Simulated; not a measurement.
The numbers below are computed, except where a source is named.
The table gives one normalised radial function P(r) = r R(r) of Fm75+ in [Ar] 3d7 (r in bohr). Code: a radial shooting solver on a logarithmic mesh with Libxc functionals. Model: non-relativistic Kohn-Sham, PBE, spin-polarised, spherical densities, point nucleus; open shells are filled with parallel spins first (spin-orbit coupling, left out, can overturn this in heavy ions); relativity is left out, which matters for an element this heavy.

r         P
0.001198   0.0138
0.001487   0.0209
0.001845   0.0316
0.002309   0.0483
0.002865   0.0724
0.003556   0.1077
0.004413   0.1588
0.005521   0.2350
0.006853   0.3381
0.008505   0.4782
0.01056    0.6621
0.01321    0.9013
0.01639    1.1705
0.02034    1.4509
0.02525    1.6895
0.03158    1.8012
0.0392     1.6637
0.04865    1.1790
0.06038    0.3077
0.07494   -0.8511
0.09375   -2.0609
0.1164    -2.8368
0.1444    -2.9252
0.1792    -2.3362
0.2242    -1.3903
0.2783    -0.6142
0.3454    -0.1869
0.4286    -0.0361

Which n and l does it have? It may be an empty orbital.

Answer. n = 3, l = 1: the number of nodes gives n - l - 1 = 1, the rise at small r (about r^(l+1)) gives l, and the extent must fit the shell. The curve is that of 3p down; the table hardly tells the two spins apart. 3p down: eigenvalue -10148.1 eV, 1 radial node at r = 0.0642 bohr, <r> = 0.142 bohr, 90 % of the charge inside 0.209 bohr.

Timing: the calculation behind this took 0.09 s of wall time on one thread (processor not recorded).
